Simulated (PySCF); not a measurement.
PySCF input for Mg(H)(Et) (C2H6Mg), SMILES C[CH2][MgH], ωB97X/def2-TZVPD. Geometry: TPSSh-D3(BJ)/def2-TZVP.

```python
import numpy as np
from pyscf import gto, scf, dft, lo
from pyscf.data import radii
from pyscf.prop.polarizability import rks as pol

mol = gto.M(
    atom='''
    Mg   -0.09339909   -1.44243101   -0.00000000
    H    -0.69251891   -3.04551641    0.00000001
    C     0.63878627    0.53579536    0.00000000
    C    -0.41814701    1.65747997   -0.00000000
    H     1.29815055    0.66449649   -0.86993401
    H     1.29815055    0.66449649    0.86993401
    H    -1.06899912    1.60381947    0.87904913
    H    -1.06899913    1.60381946   -0.87904913
    H     0.03116948    2.65840471   -0.00000000
    ''',
    basis='def2-TZVPD',
    charge=0,
    spin=0,
    symmetry=True,
    max_memory=1600,
    verbose=4,
)
mf = dft.RKS(mol, xc='wb97x').density_fit(auxbasis='def2-universal-jkfit')
mf.grids.level = 3
mf.conv_tol = 1e-10
mf.max_cycle = 100
mf.kernel()
mf.analyze()

# [left out here: the lines that compute and print the populations, bond orders and multipoles]
```

It prints:

```
[...]
MO #83 (A" #28), energy= 0.898247476598306 occ= 0
MO #84 (A' #56), energy= 0.89953707766777 occ= 0
MO #85 (A' #57), energy= 0.964676548266907 occ= 0
MO #86 (A' #58), energy= 0.979247890827207 occ= 0
MO #87 (A" #29), energy= 1.03665644642553 occ= 0
MO #88 (A' #59), energy= 1.04790660174777 occ= 0
MO #89 (A" #30), energy= 1.09170762405237 occ= 0
MO #90 (A' #60), energy= 1.11585556889185 occ= 0
MO #91 (A' #61), energy= 1.25475840140386 occ= 0
MO #92 (A" #31), energy= 1.2828123061844 occ= 0
MO #93 (A" #32), energy= 1.32157282485124 occ= 0
MO #94 (A' #62), energy= 1.35261336972543 occ= 0
MO #95 (A' #63), energy= 1.39723453522851 occ= 0
MO #96 (A' #64), energy= 1.44797263892571 occ= 0
MO #97 (A" #33), energy= 1.75479970336694 occ= 0
MO #98 (A" #34), energy= 1.80940426473976 occ= 0
MO #99 (A' #65), energy= 1.81491242197058 occ= 0
MO #100 (A' #66), energy= 1.854094435269 occ= 0
MO #101 (A" #35), energy= 1.88323252577811 occ= 0
MO #102 (A' #67), energy= 1.89839565871984 occ= 0
MO #103 (A' #68), energy= 1.91719382588187 occ= 0
MO #104 (A" #36), energy= 1.93261744982978 occ= 0
MO #105 (A" #37), energy= 1.94217794039851 occ= 0
MO #106 (A' #69), energy= 1.96817726546548 occ= 0
MO #107 (A' #70), energy= 1.9956639022117 occ= 0
MO #108 (A" #38), energy= 2.05461140814104 occ= 0
MO #109 (A' #71), energy= 2.07295177577027 occ= 0
MO #110 (A' #72), energy= 2.09294961909793 occ= 0
MO #111 (A" #39), energy= 2.11380183168162 occ= 0
MO #112 (A' #73), energy= 2.16901462840021 occ= 0
MO #113 (A' #74), energy= 2.20348326553885 occ= 0
MO #114 (A' #75), energy= 2.30612025886892 occ= 0
MO #115 (A" #40), energy= 2.31497602066413 occ= 0
MO #116 (A' #76), energy= 2.35285651207702 occ= 0
MO #117 (A' #77), energy= 2.3663506595185 occ= 0
MO #118 (A' #78), energy= 2.49717784427613 occ= 0
MO #119 (A" #41), energy= 2.57852737773492 occ= 0
MO #120 (A' #79), energy= 2.59700027200604 occ= 0
MO #121 (A' #80), energy= 2.61828454350511 occ= 0
MO #122 (A" #42), energy= 2.64927373377991 occ= 0
MO #123 (A' #81), energy= 2.68708806834029 occ= 0
MO #124 (A" #43), energy= 2.72201890861461 occ= 0
MO #125 (A" #44), energy= 2.78672523204349 occ= 0
MO #126 (A' #82), energy= 2.79720814559118 occ= 0
MO #127 (A" #45), energy= 2.85518321276515 occ= 0
MO #128 (A' #83), energy= 2.88091584967798 occ= 0
MO #129 (A' #84), energy= 2.94025668369147 occ= 0
MO #130 (A' #85), energy= 2.9604493321106 occ= 0
MO #131 (A' #86), energy= 3.06700517150372 occ= 0
MO #132 (A' #87), energy= 3.13729741006416 occ= 0
MO #133 (A" #46), energy= 3.19439614167703 occ= 0
MO #134 (A" #47), energy= 3.30507554021791 occ= 0
MO #135 (A' #88), energy= 3.30981648494394 occ= 0
MO #136 (A' #89), energy= 3.32626498688179 occ= 0
MO #137 (A" #48), energy= 3.37743016960714 occ= 0
MO #138 (A' #90), energy= 3.38792555834081 occ= 0
MO #139 (A' #91), energy= 3.43823024468605 occ= 0
MO #140 (A" #49), energy= 3.50099875090347 occ= 0
MO #141 (A' #92), energy= 3.51068741362637 occ= 0
MO #142 (A" #50), energy= 3.58801033914477 occ= 0
MO #143 (A" #51), energy= 3.67976283074737 occ= 0
MO #144 (A' #93), energy= 3.77116604769255 occ= 0
MO #145 (A' #94), energy= 3.8829756342066 occ= 0
MO #146 (A" #52), energy= 3.91216735677178 occ= 0
MO #147 (A' #95), energy= 4.07415064357755 occ= 0
MO #148 (A" #53), energy= 4.11681006818399 occ= 0
MO #149 (A' #96), energy= 4.14311045502102 occ= 0
MO #150 (A' #97), energy= 4.40667966926211 occ= 0
MO #151 (A" #54), energy= 4.52886330965831 occ= 0
MO #152 (A' #98), energy= 4.58590737221659 occ= 0
MO #153 (A" #55), energy= 4.63944993825849 occ= 0
MO #154 (A' #99), energy= 4.77189384018769 occ= 0
MO #155 (A' #100), energy= 4.98497277104699 occ= 0
MO #156 (A' #101), energy= 5.24671631845549 occ= 0
MO #157 (A' #102), energy= 6.56022919326399 occ= 0
MO #158 (A" #56), energy= 6.56311458043021 occ= 0
MO #159 (A" #57), energy= 6.60882286981221 occ= 0
MO #160 (A' #103), energy= 6.62689013117604 occ= 0
MO #161 (A' #104), energy= 6.83191625429853 occ= 0
MO #162 (A' #105), energy= 22.4412052885486 occ= 0
MO #163 (A' #106), energy= 22.533636062493 occ= 0
 ** Mulliken pop on meta-lowdin orthogonal AOs  **
 ** Mulliken pop  **
pop of  0 Mg 1s           1.99999
pop of  0 Mg 2s           1.99972
pop of  0 Mg 3s           0.77733
pop of  0 Mg 4s           0.00533
pop of  0 Mg 5s           0.00025
pop of  0 Mg 2px          1.99980
pop of  0 Mg 2py          1.99988
pop of  0 Mg 2pz          1.99979
pop of  0 Mg 3px          0.00547
pop of  0 Mg 3py          0.02956
pop of  0 Mg 3pz          0.00060
pop of  0 Mg 4px          0.00074
pop of  0 Mg 4py          0.00552
pop of  0 Mg 4pz          0.00011
pop of  0 Mg 5px          0.00050
pop of  0 Mg 5py          0.00325
pop of  0 Mg 5pz          0.00023
pop of  0 Mg 6px          0.00044
pop of  0 Mg 6py          0.00355
pop of  0 Mg 6pz          0.00005
pop of  0 Mg 3dxy         0.00028
pop of  0 Mg 3dyz         0.00005
pop of  0 Mg 3dz^2        0.00020
pop of  0 Mg 3dxz         0.00002
pop of  0 Mg 3dx2-y2      0.00038
pop of  0 Mg 4dxy         0.00141
pop of  0 Mg 4dyz         0.00006
pop of  0 Mg 4dz^2        0.00133
pop of  0 Mg 4dxz         0.00018
pop of  0 Mg 4dx2-y2      0.00240
pop of  0 Mg 5dxy         0.00029
pop of  0 Mg 5dyz         0.00021
pop of  0 Mg 5dz^2        0.00011
pop of  0 Mg 5dxz         0.00002
pop of  0 Mg 5dx2-y2      0.00019
pop of  1 H 1s            1.49304
pop of  1 H 2s            0.01984
pop of  1 H 3s            0.00556
pop of  1 H 2px           0.00063
pop of  1 H 2py           0.00475
pop of  1 H 2pz           0.00001
pop of  1 H 3px           0.00005
pop of  1 H 3py           0.00018
pop of  1 H 3pz           0.00003
pop of  2 C 1s            1.99991
pop of  2 C 2s            1.13431
pop of  2 C 3s            0.00672
pop of  2 C 4s            0.00123
pop of  2 C 5s            0.00141
pop of  2 C 6s            0.00099
pop of  2 C 2px           1.12754
pop of  2 C 2py           1.35644
pop of  2 C 2pz           1.10732
pop of  2 C 3px           0.00326
pop of  2 C 3py           0.01492
pop of  2 C 3pz           0.00064
pop of  2 C 4px           0.00035
pop of  2 C 4py           0.00042
pop of  2 C 4pz           0.00024
pop of  2 C 3dxy          0.00085
pop of  2 C 3dyz          0.00003
pop of  2 C 3dz^2         0.00087
pop of  2 C 3dxz          0.00110
pop of  2 C 3dx2-y2       0.00153
pop of  2 C 4dxy          0.00033
pop of  2 C 4dyz          0.00054
pop of  2 C 4dz^2         0.00021
pop of  2 C 4dxz          0.00038
pop of  2 C 4dx2-y2       0.00090
pop of  2 C 5dxy          0.00041
pop of  2 C 5dyz          0.00035
pop of  2 C 5dz^2         0.00040
pop of  2 C 5dxz          0.00001
pop of  2 C 5dx2-y2       0.00013
pop of  2 C 4f-3          0.00010
pop of  2 C 4f-2          0.00003
pop of  2 C 4f-1          0.00001
pop of  2 C 4f+0          0.00001
pop of  2 C 4f+1          0.00078
pop of  2 C 4f+2          0.00005
pop of  2 C 4f+3          0.00022
pop of  3 C 1s            1.99991
pop of  3 C 2s            1.01846
pop of  3 C 3s            0.00211
pop of  3 C 4s            0.00114
pop of  3 C 5s            0.00023
pop of  3 C 6s            0.00018
pop of  3 C 2px           1.08373
pop of  3 C 2py           1.08416
pop of  3 C 2pz           1.11495
pop of  3 C 3px           0.00115
pop of  3 C 3py           0.00156
pop of  3 C 3pz           0.00113
pop of  3 C 4px           0.00020
pop of  3 C 4py           0.00067
pop of  3 C 4pz           0.00006
pop of  3 C 3dxy          0.00091
pop of  3 C 3dyz          0.00005
pop of  3 C 3dz^2         0.00072
pop of  3 C 3dxz          0.00146
pop of  3 C 3dx2-y2       0.00172
pop of  3 C 4dxy          0.00025
pop of  3 C 4dyz          0.00004
pop of  3 C 4dz^2         0.00030
pop of  3 C 4dxz          0.00030
pop of  3 C 4dx2-y2       0.00069
pop of  3 C 5dxy          0.00018
pop of  3 C 5dyz          0.00001
pop of  3 C 5dz^2         0.00035
pop of  3 C 5dxz          0.00001
pop of  3 C 5dx2-y2       0.00262
pop of  3 C 4f-3          0.00011
pop of  3 C 4f-2          0.00001
pop of  3 C 4f-1          0.00005
pop of  3 C 4f+0          0.00001
pop of  3 C 4f+1          0.00105
pop of  3 C 4f+2          0.00004
pop of  3 C 4f+3          0.00062
pop of  4 H 1s            0.90632
pop of  4 H 2s            0.00342
pop of  4 H 3s            0.00167
pop of  4 H 2px           0.00086
pop of  4 H 2py           0.00158
pop of  4 H 2pz           0.00038
pop of  4 H 3px           0.00082
pop of  4 H 3py           0.00209
pop of  4 H 3pz           0.00026
pop of  5 H 1s            0.90632
pop of  5 H 2s            0.00342
pop of  5 H 3s            0.00167
pop of  5 H 2px           0.00086
pop of  5 H 2py           0.00158
pop of  5 H 2pz           0.00038
pop of  5 H 3px           0.00082
pop of  5 H 3py           0.00209
pop of  5 H 3pz           0.00026
pop of  6 H 1s            0.89914
pop of  6 H 2s            0.00300
pop of  6 H 3s            0.00185
pop of  6 H 2px           0.00040
pop of  6 H 2py           0.00017
pop of  6 H 2pz           0.00061
pop of  6 H 3px           0.00036
pop of  6 H 3py           0.00070
pop of  6 H 3pz           0.00022
pop of  7 H 1s            0.89914
pop of  7 H 2s            0.00300
pop of  7 H 3s            0.00185
pop of  7 H 2px           0.00040
pop of  7 H 2py           0.00017
pop of  7 H 2pz           0.00061
pop of  7 H 3px           0.00036
pop of  7 H 3py           0.00070
pop of  7 H 3pz           0.00022
pop of  8 H 1s            0.89588
pop of  8 H 2s            0.00288
pop of  8 H 3s            0.00204
pop of  8 H 2px           0.00036
pop of  8 H 2py           0.00070
pop of  8 H 2pz           0.00006
pop of  8 H 3px           0.00042
pop of  8 H 3py           0.00017
pop of  8 H 3pz           0.00035
 [note: PySCF takes these on meta-Lowdin orbitals]
 ** Mulliken atomic charges  **
charge of    0Mg =      1.16072
charge of    1H =     -0.52407
charge of    2C =     -0.76496
charge of    3C =     -0.32114
charge of    4H =      0.08260
charge of    5H =      0.08260
charge of    6H =      0.09357
charge of    7H =      0.09357
charge of    8H =      0.09712
Dipole moment(X, Y, Z, Debye):  0.34526,  0.38262, -0.00000
Mulliken charges [ 0.5454 -0.2413 -0.6694 -0.8786  0.2624  0.2624  0.229   0.229   0.261 ] spin [0. 0. 0. 0. 0. 0. 0. 0. 0.]
lowdin charges [ 0.7613 -0.2353 -0.4179 -0.2652  0.0013  0.0013  0.0494  0.0494  0.0557] spin [0. 0. 0. 0. 0. 0. 0. 0. 0.]
meta_lowdin charges [ 1.1607 -0.5241 -0.765  -0.3211  0.0826  0.0826  0.0936  0.0936  0.0971] spin [0. 0. 0. 0. 0. 0. 0. 0. 0.]
IAO charges [ 1.2722 -0.588  -0.8803 -0.4018  0.1145  0.1145  0.1228  0.1228  0.1234] spin [0. 0. 0. 0. 0. 0. 0. 0. 0.]
bond order Mg1-H2: Mayer 0.872, Wiberg (Lowdin) 0.949
bond order Mg1-C3: Mayer 0.695, Wiberg (Lowdin) 0.664
bond order Mg1-C4: Mayer 0.042, Wiberg (Lowdin) 0.148
bond order C3-C4: Mayer 0.793, Wiberg (Lowdin) 1.574
bond order Mg1-H5: Mayer 0.031, Wiberg (Lowdin) 0.101
bond order C3-H5: Mayer 0.993, Wiberg (Lowdin) 0.963
bond order C4-H5: Mayer 0.010, Wiberg (Lowdin) 0.193
bond order Mg1-H6: Mayer 0.031, Wiberg (Lowdin) 0.101
bond order C3-H6: Mayer 0.993, Wiberg (Lowdin) 0.963
bond order C4-H6: Mayer 0.010, Wiberg (Lowdin) 0.193
bond order H5-H6: Mayer 0.045, Wiberg (Lowdin) 0.134
bond order C3-H7: Mayer -0.000, Wiberg (Lowdin) 0.176
bond order C4-H7: Mayer 0.986, Wiberg (Lowdin) 0.894
bond order C3-H8: Mayer -0.000, Wiberg (Lowdin) 0.176
bond order C4-H8: Mayer 0.986, Wiberg (Lowdin) 0.894
bond order H7-H8: Mayer 0.038, Wiberg (Lowdin) 0.116
bond order C3-H9: Mayer -0.024, Wiberg (Lowdin) 0.171
bond order C4-H9: Mayer 0.983, Wiberg (Lowdin) 0.892
bond order H7-H9: Mayer 0.031, Wiberg (Lowdin) 0.115
bond order H8-H9: Mayer 0.031, Wiberg (Lowdin) 0.115
dipole / D [ 0.3453  0.3826 -0.    ] traceless quadrupole (Buckingham) / D A [[  4.4254  -5.7873   0.    ]
 [ -5.7873 -11.7336   0.    ]
 [  0.       0.       7.3082]]
ESP charges [ 0.7131 -0.4189 -0.2319 -0.0262 -0.0167 -0.0167 -0.0074 -0.0074  0.012 ]
Isotropic polarizability 57.2855360421
Polarizability anisotropy 17.8286329017
```

Self-consistency was reached.
